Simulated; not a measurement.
Species: Be2+. Configuration: 1s1 2s1 (not the ground configuration). All-electron calculation, non-relativistic Kohn-Sham, r2SCAN, spin-unpolarised, spherical densities, point nucleus; meta-GGA in the generalised Kohn-Sham scheme. Program: a radial shooting solver on a logarithmic mesh with Libxc functionals.

Radial electron density D(r) = 4 pi r^2 rho(r):

r (bohr)  D(r) (e/bohr)
0.03706          0.2722
0.04491          0.3752
0.05485          0.5168
0.06646          0.6912
0.08118          0.9162
0.09836           1.172
0.1201            1.467
0.1456            1.755
0.1778            2.019
0.2154            2.188
0.2631            2.221
0.3188            2.078
0.3894            1.751
0.4718            1.324
0.5763           0.8741
0.6983           0.5575
0.8529           0.4256
1.033            0.4696
1.262            0.5840
1.529            0.6343
1.868            0.5504
2.263            0.3702
2.765            0.1788
3.35            0.06249
4.091           0.01358
4.957          0.001931
6.055         0.0001397

D(r) has 2 maxima, at r = 0.247, 1.51 bohr, and minima at 0.881 bohr, inside which lie 1.03 electrons.

The calculation behind this took 0.03 s on one thread (processor not recorded).
